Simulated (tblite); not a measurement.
Compound: C₇H₁₀N (charge +1).
Numbering: `[NH3+:1][CH2:2][c:3]1[cH:4][cH:5][cH:6][cH:7][cH:8]1` (hydrogens: H9, H10, H11 on N1; H12, H13 on C2; H14 on C4; H15 on C5; H16 on C6; H17 on C7; H18 on C8)
Bond orders are those of one Lewis drawing.

Computed with GFN2-xTB (tblite), gas phase: Langevin dynamics at 600 K from the optimised GFN2-xTB geometry, time step 0.5 fs, friction 0.01 fs⁻¹, 2000 steps.

Start geometry:
```
atom  x, y, z in Å
N1     -2.396   -0.277   -0.639
C2     -1.640    0.397    0.481
C3     -0.165    0.201    0.273
C4      0.474   -0.914    0.805
C5      1.829   -1.100    0.599
C6      2.551   -0.180   -0.143
C7      1.918    0.929   -0.681
C8      0.562    1.119   -0.477
H9     -2.102    0.128   -1.538
H10    -3.412   -0.165   -0.535
H11    -2.164   -1.279   -0.651
H12    -1.966   -0.046    1.423
H13    -1.900    1.456    0.474
H14    -0.083   -1.624    1.399
H15     2.322   -1.960    1.025
H16     3.609   -0.323   -0.296
H17     2.480    1.651   -1.252
H18     0.075    1.993   -0.884
```

The statistics below take the 31 frames saved every 25 fs from 250 to 1000 fs; their kinetic temperature (all 3N coordinates) averages 494 K.

Problem. Give the mean, spread and extremes of the bond lengths.

Solution. 
```
  bond  start (Å)  mean (Å)  standard deviation (Å)  shortest (Å)  longest (Å)
 N1–C2      1.510     1.534                   0.048         1.434        1.634
 C2–C3      1.502     1.510                   0.038         1.440        1.578
 C3–C4      1.391     1.379                   0.035         1.312        1.486
 C4–C5      1.384     1.396                   0.022         1.353        1.437
 C5–C6      1.386     1.378                   0.033         1.308        1.438
 C6–C7      1.386     1.401                   0.034         1.325        1.458
 C7–C8      1.384     1.384                   0.027         1.309        1.439
 C3–C8      1.391     1.413                   0.036         1.341        1.492
 N1–H9      1.029     1.031                   0.039         0.946        1.124
N1–H10      1.028     1.038                   0.047         0.960        1.118
N1–H11      1.029     1.032                   0.032         0.986        1.105
C2–H12      1.091     1.102                   0.057         1.022        1.268
C2–H13      1.091     1.108                   0.048         1.000        1.211
C4–H14      1.080     1.090                   0.045         1.019        1.174
C5–H15      1.078     1.084                   0.028         1.021        1.129
C6–H16      1.078     1.086                   0.042         1.012        1.170
C7–H17      1.078     1.084                   0.026         1.035        1.120
C8–H18      1.081     1.086                   0.033         1.012        1.154
```

Problem. Give the same statistics for bond angles, one of each kind among heavy atoms.

Solution. 
| angle | start (°) | mean (°) | standard deviation (°) | smallest (°) | largest (°) |
| --- | --- | --- | --- | --- | --- |
| N1–C2–C3 | 109.3 | 109.6 | 4.9 | 102.5 | 123.5 |
| C2–C3–C4 | 120.2 | 121.2 | 4.3 | 109.6 | 130.0 |
| C4–C3–C8 | 119.7 | 119.2 | 2.7 | 114.2 | 125.8 |
| C3–C4–C5 | 120.1 | 120.3 | 3.2 | 113.4 | 126.7 |
| C4–C5–C6 | 120.0 | 119.5 | 3.3 | 113.5 | 127.2 |
| C5–C6–C7 | 120.1 | 119.9 | 3.5 | 114.4 | 126.5 |

Problem. How far does each atom move about its mean position (frames aligned on the start, all atoms weighted alike), and what rms force does it feel?

Solution. 
```csv
atom,rms displacement (Å),rms force (eV/Å)
N1,0.24,3.00
C2,0.17,2.39
C3,0.16,2.76
C4,0.20,2.28
C5,0.17,2.34
C6,0.13,2.70
C7,0.16,2.32
C8,0.21,2.24
H9,0.57,1.60
H10,0.44,1.88
H11,0.58,1.24
H12,0.40,1.81
H13,0.42,1.62
H14,0.35,1.52
H15,0.32,1.20
H16,0.26,1.38
H17,0.30,1.03
H18,0.38,1.35
```

The displacements run from 0.13 to 0.58 Å.

Problem. Follow the torsion N1–C2–C3–C4 through every second one of these frames.

Solution. 
| t (fs) | N1–C2–C3–C4 (°) |
| --- | --- |
| 250 | -76 |
| 300 | -68 |
| 350 | -80 |
| 400 | -103 |
| 450 | -100 |
| 500 | -127 |
| 550 | -129 |
| 600 | -145 |
| 650 | -138 |
| 700 | -126 |
| 750 | -103 |
| 800 | -104 |
| 850 | -92 |
| 900 | -104 |
| 950 | -120 |
| 1000 | -149 |

Largest departure from the start value over all these frames: N1–C2–C3–C4 60° (start -89°).

Problem. How widely does the potential energy scatter, against a harmonic estimate?

Solution. Mean 1.21 eV above the start, standard deviation 0.202 eV, range 0.86 to 1.67 eV. For 48 classical harmonic modes at 600 K the canonical values are 48kT/2 = 1.24 eV and kT·√(48/2) = 0.253 eV.

The run is classical and short, so these are rough statistics of one trajectory.

What follows is the cost of the whole dynamics run. Time: 23 s; peak memory 0.18 GiB. Hardware: one thread of an Intel Xeon Platinum 8259CL at 2.50 GHz, no GPU, shared host.
